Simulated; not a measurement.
The numbers below are computed, except where a source is named.
Kinetic energies: the exact non-interacting value of the Kohn-Sham orbitals and orbital-free approximations, in hartree. Species: Mc [Rn] 5f14 6d10 7s2 7p3; In21+ [Ar] 3d10; Ca+ [Ar] 4s1; Ar [Ar]; Lu3+ [Xe] 4f14. Code: a radial shooting solver on a logarithmic mesh with Libxc functionals. Model: non-relativistic Kohn-Sham, exchange-only B88, spin-polarised, spherical densities, point nucleus. Every spin shell is full or empty, so the densities are truly spherical. Functionals are evaluated on that one density, not self-consistently.

functional,Mc,In21+,Ca+,Ar,Lu3+
exact,43584.2,5552.20,676.558,526.800,13851.2
Thomas-Fermi,41796,5254.6,629.56,489.62,13178
TF + vW,55446,7671.9,1013.0,797.39,18290
TF + vW/9,43313,5523.2,672.16,523.82,13746
TF + vW/5,44526,5738.1,706.25,551.18,14200
LC94,43600,5563.5,677.11,527.61,13845
APBEK,43604,5566.4,677.90,528.26,13849
Thakkar,43203,5530.0,675.14,526.26,13740
Pearson,43262,5503.6,667.03,519.29,13722
LKT,49638,6694.4,865.57,680.06,16152
DePristo-Kress,43494,5555.7,676.67,527.22,13817
Ernzerhof,43388,5543.4,675.73,526.78,13777

Cost: 5 timed runs behind this took 0.2 to 0.54 s of wall time each (median 0.21 s), on one thread (processor not recorded).
